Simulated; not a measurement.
Reaction (substitution at a C–Al bond): `[OH][AlH][CH2][SeH]` + NH₃ → `NC[SeH]` + `[OH][AlH2]`

Gas-phase electronic energies from the program, PBE0-D4/def2-TZVP geometries. CCSD(T)/CBS adds triple-zeta CCSD(T) − MP2 to the extrapolated MP2 energy (def2 sets, frozen cores). This one scheme is used for every species. Functionals use def2-TZVPP. B3LYP here is the variant with VWN-RPA as its local correlation; programs differ in this. For Se outer-core shells are correlated without core-valence functions, which leaves a few kJ/mol of doubt a bond. Scalar relativity is left out up to krypton. Each species was taken in one conformer, which may not be the lowest. Close contacts that the SMILES don't draw, and that count in the energies: Se···Al 2.72 Å in `[OH][AlH][CH2][SeH]`.

CCSD(T)/CBS gives +1.04 eV.

(1) Another level gave +1.01 eV. Which?
A. PBE0-D4/def2-TZVPP
B. B3LYP/def2-TZVPP
C. LC-ωPBE/def2-TZVPP
D. HF/def2-TZVPP

Largest T1 diagnostic among the species: 0.012.

Answers

(1) A. PBE0-D4 1.01, LC-ωPBE 0.96, HF/def2-TZVPP 0.79, B3LYP 0.90 eV.

At CCSD(T), def2-SVP lies −0.21 eV from the extrapolated value and def2-TZVPP −0.03 eV. The D4 term adds +0.05 eV with B3LYP and +0.03 eV with PBE0; it sums over pairs of atoms, weighted by their polarisabilities, and B3LYP, whose exchange is more repulsive, gets the larger term. In def2-TZVPP, CCSD(T) changes the Hartree–Fock value by +0.22 eV (the triples alone add +0.03 eV) and MP2 changes it by +0.26 eV.

CCSD(T)/CBS has its own doubt, a few kJ/mol and more with outer-core shells, so smaller differences from it don't rank the levels.

Wall times of runs on species here (4 to 9 atoms): PBE0-D4/def2-TZVPP single point (4 runs), 0.46 to 3.4 s each; CCSD(T)/def2-SVP single point (4 runs), 0.51 to 4.6 s each; PBE0-D4/def2-TZVP relaxation (4 runs), 2.4 to 41 s each; PBE0-D4/def2-TZVP vibrational analysis (4 runs), 7.5 s to 2 min each. They ran on 2 to 4 threads of AMD EPYC 7R13 or Arm Neoverse V1 (where recorded). Some hosts were shared, and the program was a development build.
